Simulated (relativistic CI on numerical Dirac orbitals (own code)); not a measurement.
Inner-shell lines of Yb⁴²⁺

Calculated at this level of theory: Dirac-Coulomb-Breit CI, KLI orbitals optimised for each configuration, model QED, unscaled Slater integrals (own radial code, finite nucleus).

Configurations in the expansion (outside the closed core 1s2 2s2 3s2 3p6 3d10): 2p6, 2p5.4s, 2p5.4d. Levels of other configurations are missing.

The table holds the strongest lines. The upper levels have an inner-shell vacancy. Auger decay, open to those above the ionisation limit, is not computed, and radiative decays to configurations outside the model are missing too. Absolute energies can be off by a few tenths of a per cent, so close lines can change order. LS names give the leading component, which can be well under half, for lower levels too. Brackets number the levels in order of energy.

| E (eV) | Upper | Lower | A (s⁻¹) | gA (s⁻¹) |
| --- | --- | --- | --- | --- |
| 8848.7 | 2p5.4s 1P°_1 [3] | 2p6 1S_0 [1] | 2.60e+13 | 7.81e+13 |
| 9145.7 | 2p5.4d 3P°_1 [5] | 2p6 1S_0 [1] | 1.04e+13 | 3.11e+13 |
| 9171.9 | 2p5.4d 1P°_1 [11] | 2p6 1S_0 [1] | 4.78e+14 | 1.44e+15 |
| 9888.5 | 2p5.4s 3P°_1 [13] | 2p6 1S_0 [1] | 8.68e+12 | 2.60e+13 |
| 10192.1 | 2p5.4d 3D°_1 [15] | 2p6 1S_0 [1] | 2.90e+14 | 8.70e+14 |

Timing: the run behind this took 0.18 s on one thread (processor not recorded).
